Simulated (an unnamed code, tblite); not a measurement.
Spin states of Ni(tmeda)(SMe)2 (C8H22N2NiS2), formally d⁸, each relaxed with PBE-D4/def2-SVP in the unnamed code. Electronic energies in the gas phase.

The xTB rows come from tblite. LC-ωPBE has ω = 0.4 bohr⁻¹. Correlated methods freeze 25 core orbitals; core or outer-core shells of Ni are correlated, in sets that lack core-valence functions. Single mean-field runs in def2-TZVP are fitted with def2-universal-jkfit.

Singlet geometry (C2 within 0.1 Å):

Cartesian coordinates in Å:
```
Ni 0.2765 0.4436 0.0649
N -0.2827 -0.7417 -1.5060
C -1.3474 -0.0389 -2.2491
C 0.8482 -1.0137 -2.4159
C -0.7695 -2.0012 -0.9002
C -1.5507 -1.6958 0.3623
N -0.7292 -0.8666 1.2723
C 0.2705 -1.6722 2.0013
C -1.5909 -0.1637 2.2440
H -1.7132 -0.6569 -3.1035
H -0.9270 0.9123 -2.6303
H -2.1986 0.1948 -1.5826
H 0.5300 -1.6722 -3.2581
H 1.6641 -1.5069 -1.8536
H 1.2157 -0.0385 -2.7938
H 0.1162 -2.6233 -0.6609
H -1.3878 -2.5871 -1.6209
H -1.8878 -2.6353 0.8609
H -2.4651 -1.1196 0.1163
H -0.2256 -2.4281 2.6555
H 0.8775 -0.9839 2.6215
H 0.9422 -2.1931 1.2935
H -2.1423 -0.8917 2.8843
H -0.9389 0.4889 2.8588
H -2.3178 0.4708 1.7015
S 1.1290 1.4998 1.7836
C 0.3411 3.1484 1.8307
H 0.4741 3.6453 0.8488
H 0.8392 3.7449 2.6221
H -0.7426 3.0893 2.0674
S 1.0592 1.9900 -1.2742
C 2.8773 1.9688 -1.0869
H 3.1357 2.0873 -0.0155
H 3.2928 2.8175 -1.6677
H 3.3282 1.0289 -1.4705
```

Triplet geometry (C2 within 0.1 Å):

```xyz
35

Ni    0.394    0.031   -0.541
N     0.102   -1.202    1.316
C    -0.505   -2.464    0.871
C     1.400   -1.465    1.952
C    -0.781   -0.448    2.216
C    -1.895    0.239    1.441
N    -1.349    1.105    0.386
C    -0.810    2.361    0.923
C    -2.364    1.389   -0.637
H    -0.704   -3.150    1.731
H     0.187   -2.963    0.164
H    -1.458   -2.275    0.342
H     1.289   -2.101    2.864
H     1.875   -0.507    2.241
H     2.056   -1.969    1.215
H    -0.163    0.310    2.739
H    -1.217   -1.102    3.011
H    -2.553    0.808    2.143
H    -2.540   -0.521    0.955
H    -1.605    2.969    1.421
H    -0.376    2.948    0.090
H    -0.006    2.161    1.656
H    -3.232    1.949   -0.211
H    -1.890    1.981   -1.445
H    -2.731    0.439   -1.073
S     0.683    1.689   -1.985
C     0.581    0.862   -3.612
H     1.164   -0.085   -3.592
H     0.969    1.539   -4.400
H    -0.470    0.603   -3.855
S     1.771   -1.497   -1.372
C     3.306   -0.557   -1.693
H     3.060    0.415   -2.172
H     3.978   -1.152   -2.345
H     3.837   -0.339   -0.744
```

Run but left out: HF/STO-3G (singlet: restricted singlet, unstable in another Hartree–Fock run and untested here); HF/def2-TZVP, MP2/def2-TZVP (singlet: restricted singlet, unstable towards broken spin symmetry).

Only these spin states were relaxed.

| level | triplet − singlet (kJ/mol) | lowest of these | remarks |
| --- | --- | --- | --- |
| GFN1-xTB | 86.0 | singlet | – |
| GFN2-xTB | 71.4 | singlet | – |
| PBE-D4/def2-TZVP | 68.5 | singlet | restricted SCF unstable in HF (singlet) |
| revPBE-D4/def2-TZVP | 66.3 | singlet | restricted SCF unstable in HF (singlet) |
| r2SCAN-D4/def2-TZVP | 57.3 | singlet | restricted SCF unstable in HF (singlet) |
| B97M-V/def2-TZVP | 54.4 | singlet | restricted SCF unstable in HF (singlet) |
| PBE0-D4/def2-TZVP | 41.3 | singlet | restricted SCF unstable in HF (singlet) |
| LC-ωPBE/def2-TZVP | 63.6 | singlet | restricted SCF unstable in HF (singlet) |
| RPA@PBE/def2-TZVP | 52.3 | singlet | restricted SCF unstable in HF (singlet) |

```tsv
state	donor atoms	mean metal–ligand distance (Å)	range (Å)	Mulliken spin on the metal (PBE0)
singlet	4	2.118	2.05–2.19	0
triplet	4	2.233	2.22–2.25	1.41
```

⟨S²⟩ at PBE0-D4/def2-TZVP: singlet 0.00 (pure 0.00), triplet 2.01 (pure 2.00).

Change of the triplet − singlet gap on mixing in exact exchange, in kJ/mol: PBE to PBE0 (25 % exact exchange) -27.2.

The xTB methods have no spin-polarisation term.

Run times on 2 threads of AMD EPYC 7R13, plus one NVIDIA H100 GPU: PBE-D4/def2-TZVP single point in the unnamed code (2 runs), 6.5 to 8 s each on one NVIDIA H100 GPU, with 2 threads; LC-wPBE/def2-TZVP single point in the unnamed code (2 runs), 6.5 to 19 s each on one NVIDIA H100 GPU, with 2 threads; r2SCAN-D4/def2-TZVP single point in the unnamed code (2 runs), 8.5 to 17 s each on one NVIDIA H100 GPU, with 2 threads; B97M-V/def2-TZVP single point in the unnamed code (2 runs), 11 to 30 s each on one NVIDIA H100 GPU, with 2 threads; PBE-D4/def2-SVP relaxation in the unnamed code (2 runs), 48 to 59 s each on one NVIDIA H100 GPU, with 2 threads. The hosts and some GPUs were shared with other jobs. The unnamed code was a development build.
